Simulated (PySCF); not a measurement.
**C5H7N2Si: g tensor and hyperfine couplings**

Compound: C5H7N2Si (doublet state).
Geometry (GFN2-xTB, Å), atoms numbered from 1 in this order:
```
atom  x, y, z in Å
Si1    2.5171    0.4976    0.0718
C2     1.3056   -0.8913    0.5868
C3    -0.0398   -0.4141    0.1938
C4    -0.8413    0.3645    1.0317
N5    -2.0125    0.8457    0.6586
C6    -2.4108    0.5612   -0.5695
N7    -1.7478   -0.1635   -1.4544
C8    -0.5778   -0.6421   -1.0747
H9     2.5601    0.6860   -1.3721
H10    2.2830    1.7287    0.8144
H11    1.5474   -1.8229    0.0757
H12    1.3547   -1.0654    1.6613
H13   -0.5284    0.6035    2.0419
H14   -3.3691    0.9562   -0.8786
H15   -0.0448   -1.2361   -1.8086
```

The hyperfine couplings belong to this conformer and change with its torsions.

As a line formula: `[SiH2]Cc1cncnc1` [radical].

Computed, not measured: UKS B3LYP, pcH-1 on C H N Si, non-relativistic, mean-field spin-orbit, GIAO (PySCF 2.14.0). One conformer (not necessarily the lowest) at the GFN2-xTB geometry, without solvent, vibrations or thermal averaging. The geometry wasn't refined by DFT: couplings that depend on bond lengths, twists or pyramidal angles can differ widely from those at the functional's own minimum, by a factor of two or more for some ions and for spin on atoms past the first row. Stability of the SCF solution: not tested.

- g1, g2, g3: 2.00203, 2.00289, 2.00391
- g_iso: 2.00294
- Form of g: rhombic: the two nearest values differ by 46 % of g3 − g1
- ⟨S²⟩: 0.7523 (exact 0.7500)
- α and β electrons: 33, 32
- HOMO–LUMO gap, α and β orbitals: 4.25, 4.25 eV

Isotropic coupling and dipolar principal values T1 to T3, in MHz; ρ(0) is the spin density at the nucleus:

```
atom  isotope   a_iso  of which spin–orbit      T1    T2    T3  Mulliken spin population  ρ(0) (bohr⁻³)
 Si1     29Si  -386.5                  1.1  -177.0  88.3  88.7                      0.97         0.4361
  C2      13C    16.9                  0.0    -3.4  -3.2   6.6                     -0.01         0.0150
  C3      13C    28.4                  0.0    -4.8  -0.7   5.4                     -0.01         0.0253
  C4      13C     3.4                  0.0    -3.2  -2.7   5.9                      0.03         0.0030
  N5      14N    -0.8                  0.0    -1.2   0.5   0.7                     -0.01        -0.0024
  C6      13C     4.2                  0.0    -3.3  -2.6   5.8                      0.03         0.0037
  N7      14N    -0.8                  0.0    -1.2   0.5   0.7                     -0.01        -0.0024
  C8      13C     3.4                  0.0    -3.2  -2.7   5.9                      0.03         0.0030
  H9       1H    28.1                  0.0   -10.2   1.6   8.6                      0.00         0.0063
 H10       1H    27.8                  0.0   -10.2   1.6   8.6                      0.00         0.0062
 H11       1H     0.7                  0.0    -3.9  -2.3   6.3                      0.00         0.0001
 H12       1H     0.8                  0.0    -4.0  -2.3   6.3                      0.00         0.0002
 H13       1H    -2.3                  0.0    -1.7  -0.1   1.8                      0.00        -0.0005
 H14       1H    -2.6                  0.0    -1.7  -0.2   2.0                      0.00        -0.0006
 H15       1H    -2.3                  0.0    -1.7  -0.1   1.8                      0.00        -0.0005
```

The largest Mulliken spin population is on Si1 (+0.97). The angles at Si1 add up to 337.9°, so it is pyramidal.

Axes: g3 points within 9° of the Si1–C2 bond.

Under fast tumbling the dipolar parts average out, and these isotropic splittings remain: 2 × 1H (H9/H10, I = 1/2, 3 lines) with 1.00 mT, 1 × 1H (H14, I = 1/2, 2 lines) with 0.09 mT and 2 × 1H (H13/H15, I = 1/2, 3 lines) with 0.08 mT.

Means are taken over nuclei equivalent by connectivity, which assumes that they swap fast.

The 13C coupling of C3 (28.4 MHz) shows only in satellite lines or after enrichment, since that isotope makes up about 1.07 % of natural carbon.

The 29Si coupling of Si1 (-386.5 MHz) shows only in satellite lines or after enrichment, since that isotope makes up about 4.7 % of natural silicon.

The spin density at the nucleus, in bohr⁻³, is negative for N5/N7 (-0.0024), for instance. A restricted open-shell determinant has no negative spin density anywhere; here it arises because α and β orbitals differ (spin polarisation).

The PySCF run behind this (15 atoms in its input) needed 2.2 min of wall time on one thread of Arm Neoverse N1, with a peak memory of 0.98 GiB. The host was shared with other jobs, which can slow a run.
